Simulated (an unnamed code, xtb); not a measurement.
One start relaxed at several levels (xtb for GFN2-xTB, else the unnamed code in def2-TZVP; correlated levels with the program's default frozen cores; the unnamed code runs restricted): GaH3, start shape: pyramidal, angles summing to 284°.

```xyz
4

Ga     0.1947     0.4128     0.4345
H     -0.1359     0.8517    -1.0530
H     -1.1353    -0.4317     0.6142
H      1.0765    -0.8329     0.0042
```
Charge 0, spin multiplicity 1.

Bonds are judged by distance (1.2 times the sum of covalent radii, 1.32 for bridging hydrogen, 1.5 where pieces are held stiffly; atoms across a flat four-ring of two O, N, S or halogen bridges, and doubly bridged s-block atoms, are not joined).

```json
[
 {"level": "GFN2-xTB", "first stationary point": "minimum", "lowering from it (kcal/mol)": "0.0", "final structure": "same bonds, trigonal planar", "point group": "D3h", "Ga–H bonds (Å)": "1.567", "lowest mode (cm⁻¹)": "490", "rough cost (core-s, shared machine)": "-"},
 {"level": "HF", "first stationary point": "minimum", "lowering from it (kcal/mol)": "0.0", "final structure": "same bonds, trigonal planar", "point group": "D3h", "Ga–H bonds (Å)": "1.576", "lowest mode (cm⁻¹)": "754", "rough cost (core-s, shared machine)": "10"},
 {"level": "MP2", "first stationary point": "minimum", "lowering from it (kcal/mol)": "0.0", "final structure": "same bonds, trigonal planar", "point group": "D3h", "Ga–H bonds (Å)": "1.557", "lowest mode (cm⁻¹)": "746", "rough cost (core-s, shared machine)": "10"},
 {"level": "CCSD(T)", "first stationary point": "minimum", "lowering from it (kcal/mol)": "0.0", "final structure": "same bonds, trigonal planar", "point group": "D3h", "Ga–H bonds (Å)": "___", "lowest mode (cm⁻¹)": "___", "rough cost (core-s, shared machine)": "60"}
]
```

Question: Estimate the withheld CCSD(T) entries.

Answer: 
- CCSD(T), Ga–H bonds (Å): 1.566
- CCSD(T), lowest mode (cm⁻¹): 725
